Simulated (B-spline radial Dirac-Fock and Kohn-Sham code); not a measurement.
Diagram lines of Cm¹⁰⁺

System: Cm¹⁰⁺ in the configuration [Xe] 4f14 5d10 5f4 6s2 6p2.

Model: multi-electron Dirac-Fock with separately optimised hole states, Breit and Lamb-shift corrections added in first order. Program: a B-spline atomic structure program. A line energy is the difference of two single-hole energies; the list is a selection of electric-dipole transitions between resolved j subshells. Correlation energy is missing from these numbers.

```
 line  energy (eV)  wavelength (Å)
 K-O3     127995.0        0.096866
 K-O2     127921.4        0.096922
 Kβ2'     127018.2        0.097611
Kβ2''     126722.5        0.097839
  Kβ1     123383.2         0.10049
  Kβ3     122283.2         0.10139
  Kα1     109260.2         0.11348
  Kα2     104577.9         0.11856
  Lγ4      24297.0         0.51029
L1-O2      24223.4         0.51184
L2-P1      23625.0         0.52480
  Lγ6      23532.1         0.52687
```

Values without a named source are computed, but for edge energies of neutral atoms, which are taken from tables.
